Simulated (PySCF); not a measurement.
Isomers of C4H12N2Si, one GFN2-xTB conformer each. Single-point energies are computed at PBE0/pcSseg-1 (PySCF, gas phase, no added dispersion term), electronic only.

```json
{"SMILES": "CC[C@H]1CN[SiH2]N1", "GFN2-xTB relative energy (kJ/mol)": "0.0"}
{"SMILES": "C[Si](N)(N)C1CC1", "GFN2-xTB relative energy (kJ/mol)": "159.3"}
{"SMILES": "C[C@H]1CC[Si]1(N)N", "GFN2-xTB relative energy (kJ/mol)": "132.0"}
{"SMILES": "C[C@@H]1CCNN1[SiH3]", "GFN2-xTB relative energy (kJ/mol)": "110.8"}
{"SMILES": "C/C=N\\N([SiH3])CC", "GFN2-xTB relative energy (kJ/mol)": "147.3"}
```

Conformers: `[CH3:1][CH2:2][C@H:3]1[CH2:4][NH:5][SiH2:6][NH:7]1` with C1–C2–C3–C4 171°, C2–C3–C4–N5 157°, C3–C4–N5–Si6 -31°, C4–N5–Si6–N7 13°, N5–Si6–N7–C3 10°; `[CH3:1][Si:2]([NH2:3])([NH2:4])[CH:5]1[CH2:6][CH2:7]1` with C1–Si2–N3–H -49° and 177°, C1–Si2–N4–H 60° and -73°, C1–Si2–C5–C6 -102°; `[CH3:1][C@H:2]1[CH2:3][CH2:4][Si:5]1([NH2:6])[NH2:7]` with C4–Si5–N6–H 90° and -45°, C4–Si5–N7–H 179° and 44°, C1–C2–C3–C4 135°, C2–C3–C4–Si5 -12°, C3–C4–Si5–N6 121°, C1–C2–Si5–C4 -128°; `[CH3:1][C@@H:2]1[CH2:3][CH2:4][NH:5][N:6]1[SiH3:7]` with C1–C2–C3–C4 -108°, C2–C3–C4–N5 -31°, C3–C4–N5–N6 39°, C4–N5–N6–Si7 167°; `[CH3:1]/[CH:2]=[N:3]\[N:4]([SiH3:5])[CH2:6][CH3:7]` with C2–N3–N4–Si5 -1°, N3–N4–C6–C7 -95°.

Q: What does PBE0/pcSseg-1 give for the same structures?

A: 
```csv
SMILES,PBE0/pcSseg-1 E (Eh),PBE0/pcSseg-1 (kJ/mol),GFN2-xTB (kJ/mol),point group
C[C@H]1CC[Si]1(N)N,-558.21111,0.0,132.0,C1
C[Si](N)(N)C1CC1,-558.21066,1.2,159.3,C1
CC[C@H]1CN[SiH2]N1,-558.19083,53.2,0.0,C1
C[C@@H]1CCNN1[SiH3],-558.12509,225.8,110.8,C1
C/C=N\N([SiH3])CC,-558.10947,266.8,147.3,C1
```

GFN2-xTB puts CC[C@H]1CN[SiH2]N1 lowest instead; measured from each level's own lowest isomer, the values differ by up to 158.1 kJ/mol (C[Si](N)(N)C1CC1: 159.3 against 1.2). As drawn, the lowest has a four-membered ring, an N–H bond and an Si–C bond, which the highest lacks; the highest has a C=N bond and an N–N linkage, which the lowest lacks. Neighbours about 10 kJ/mol apart or less (C[C@H]1CC[Si]1(N)N and C[Si](N)(N)C1CC1) can change places with a better method, another conformer or zero-point energy.

Q: Which frontier levels, dipoles and rotational constants go with these structures?

A: 
```json
{"SMILES": "C[C@H]1CC[Si]1(N)N", "HOMO (eV, PBE0/pcSseg-1)": "-6.62", "LUMO (eV)": "1.06", "dipole (D)": "0.78", "A, B, C (MHz)": "2731, 1742, 1548"}
{"SMILES": "C[Si](N)(N)C1CC1", "HOMO (eV, PBE0/pcSseg-1)": "-6.93", "LUMO (eV)": "1.17", "dipole (D)": "0.21", "A, B, C (MHz)": "2988, 1512, 1428"}
{"SMILES": "CC[C@H]1CN[SiH2]N1", "HOMO (eV, PBE0/pcSseg-1)": "-6.42", "LUMO (eV)": "0.73", "dipole (D)": "0.71", "A, B, C (MHz)": "4651, 1389, 1138"}
{"SMILES": "C[C@@H]1CCNN1[SiH3]", "HOMO (eV, PBE0/pcSseg-1)": "-5.94", "LUMO (eV)": "0.76", "dipole (D)": "2.03", "A, B, C (MHz)": "3195, 1856, 1301"}
{"SMILES": "C/C=N\\N([SiH3])CC", "HOMO (eV, PBE0/pcSseg-1)": "-6.10", "LUMO (eV)": "0.38", "dipole (D)": "1.08", "A, B, C (MHz)": "2990, 1548, 1148"}
```

Timing: 5 timed runs behind this (PBE0/pcSseg-1 NMR shielding; inputs of 19 atoms) took 27 s to 1.9 min of wall time each (median 64 s), on one thread of various Arm Neoverse and Intel Xeon processors (where recorded). Some hosts were shared with other jobs.
